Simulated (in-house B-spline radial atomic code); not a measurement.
RPA and G0W0 for Rn IX (Rn8+), [Xe] 4f14 5d10, as one setting changes: the share of exact exchange in the PBE hybrid start. A dash marks a level of low quasi-particle weight. Computed with an all-electron radial atomic-structure program (B-spline basis): all electrons, scalar-relativistic (spin-free one-electron X2C), finite nucleus, each spin shell either full or empty, empty states to l = 9 with an (l + 1/2)⁻⁴ tail; G0W0 by contour deformation at full frequency.

Without the two-electron picture change, the correlation of inner shells comes somewhat too large for so heavy an element.

| share of exact exchange in the PBE hybrid start | mean-field level (eV) | G0W0 level (eV) | RPA correlation (Eh) |
| --- | --- | --- | --- |
| 0 | -146.44 | 5d -157.56 | -7.1645 |
| 0.1 | ? | ? | ? |
| 0.2 | -148.86 | 5d -157.56 | -7.0816 |
| 0.3 | -150.08 | 5d -157.56 | -7.0414 |
| 0.4 | -151.30 | 5d -157.55 | -7.002 |
| 0.5 | -152.52 | 5d -157.54 | -6.9632 |
| 0.6 | -153.74 | 5d -157.53 | -6.9252 |
| 0.7 | -154.97 | 5d -157.51 | -6.8879 |
| 0.8 | ? | ? | ? |
| 0.9 | -157.43 | 5d -157.48 | -6.8152 |
| 1 | -158.66 | 5d -157.46 | -6.7797 |

Question: What belongs in the row for 0.1?

Answer: mean-field level (eV): -147.65; G0W0 level (eV): 5d -157.57; RPA correlation (Eh): -7.1227.

Question: What belongs in the row for 0.8?

Answer: mean-field level (eV): -156.19; G0W0 level (eV): 5d -157.50; RPA correlation (Eh): -6.8512.

Question: At what share of exact exchange does G0W0 leave the highest level unchanged?

Answer: Near 0.90, where the shift changes sign (-0.053 eV at 0.9, +1.199 eV at 1).

Run times: 5 timed runs behind this took 7.1 to 7.5 s of wall time each (median 7.3 s), on one thread of Arm Neoverse N1. The hosts were shared with other jobs.
